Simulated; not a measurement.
A set of 12 reactions (hydrogenolysis), with CCSD(T)/CBS values in kJ/mol:

| reaction | ΔE |
| --- | --- |
| `F[SiH](Cl)C#C[SiH2]Cl` + H₂ → `Cl[SiH2]C#C[SiH2]Cl` + H–F | 120.3 |
| `O[Si](O)(O)O[SiH2]F` + H₂ → `O[SiH](O)O[SiH2]F` + H₂O | 97.9 |
| `C[SiH]1[SiH2]O[SiH2]1` + H₂ → `O1[SiH2][SiH2][SiH2]1` + CH₄ | -30.4 |
| `C[SiH](O)Cl` + H₂ → `C[SiH2]Cl` + H₂O | 84.5 |
| `C[O][Al]([F])[Cl]` + H₂ → `C[O][AlH][Cl]` + H–F | 153.7 |
| `CO[SiH]([SiH3])S` + H₂ → `CO[SiH2]S` + SiH₄ | -12.2 |
| `C[Si](F)(F)I` + H₂ → `C[SiH](F)F` + HI | 67.9 |
| `O[SiH2]/C=C\[SiH](O)O` + H₂ → `C=C[SiH2]O` + `O[SiH2]O` | -10.4 |
| `C=C=NC(=N)Cl` + H₂ → `N=CCl` + `C=C=N` | -52.7 |
| `BC(O)(F)Cl` + H₂ → `OC(F)Cl` + BH₃ | -42.3 |
| `B[Si](O)(F)Cl` + H₂ → `B[SiH](O)F` + HCl | 99.6 |
| `Br[SiH]1CCO1` + H₂ → `C1C[SiH2]O1` + HBr | 94.5 |

Isolated molecules relaxed with PBE0-D4/def2-TZVP; ΔE leaves out vibrations. CCSD(T)/CBS adds triple-zeta CCSD(T) − MP2 to the extrapolated MP2 energy (def2 sets, frozen cores). This one scheme is used for every species. DFT in def2-TZVPP. def2 core potentials past Kr. For Br, I outer-core shells are correlated without core-valence functions, which leaves a few kJ/mol of doubt a bond. Scalar relativity is left out up to krypton. One conformer a species, not always the lowest. Close contacts that the SMILES don't draw, and that count in the energies: O···B 1.81 Å in `BC(O)(F)Cl`.

Task: Give the mean, mean absolute and largest difference (level minus CCSD(T)/CBS, kJ/mol) for: PBE-D4, PBE0-D4, ωB97X-V, ωB97M-V, B2PLYP, PBE, PBE0, CCSD/def2-TZVPP, HF/def2-QZVPP, MP2/def2-QZVPP, SCS-MP2/def2-QZVPP, HF/CBS(def2), MP2/CBS(def2), CCSD/CBS(def2). (Estimate.)

Result: The calculation gave: 
```
             level   mean  mean absolute  largest
            PBE-D4    4.1            7.2     18.7
           PBE0-D4    0.2            4.0     -9.1
           ωB97X-V   -1.4            2.3     -5.6
           ωB97M-V    0.6            2.6     -5.0
            B2PLYP   -3.6            4.9     -9.9
               PBE   -1.8            6.4     13.9
              PBE0   -5.0            5.2    -10.2
   CCSD/def2-TZVPP   -7.3            7.3    -15.4
     HF/def2-QZVPP  -21.0           21.2    -59.1
    MP2/def2-QZVPP    5.6            5.7      9.5
SCS-MP2/def2-QZVPP   -0.7            3.2     -8.7
      HF/CBS(def2)  -20.9           21.2    -59.2
     MP2/CBS(def2)    6.7            6.7     13.7
    CCSD/CBS(def2)   -4.6            4.6     -9.7
```

The largest T1 diagnostic in the set is 0.015, for `C=C=N` (customary mark 0.02).

CCSD(T)/CBS is a level of theory with its own doubt, and the functionals carry their triple-zeta basis error, so these figures describe this set and don't rank the functionals.

Wall times of runs on species here (2 to 15 atoms): PBE-D4/def2-TZVPP single point (35 runs), 0.1 to 14 s each on 2 to 4 threads, plus one NVIDIA H100 GPU for 3 of the runs; B97M-V/def2-TZVPP single point (32 runs), 0.15 to 26 s each on 2 to 4 threads, plus one NVIDIA H100 GPU for 2 of the runs; PBE0-D4/def2-TZVP relaxation (35 runs), 0.15 s to 4.1 min each on 2 to 4 threads, plus one NVIDIA H100 GPU for 4 of the runs; PBE0-D4/def2-TZVP vibrational analysis (31 runs), 0.15 s to 10 min each on 2 to 4 threads, plus one NVIDIA H100 GPU for 2 of the runs. They ran on various AMD EPYC and Arm Neoverse processors (where recorded). Some hosts and some GPUs were shared, so the times are rough. The program was a development build.
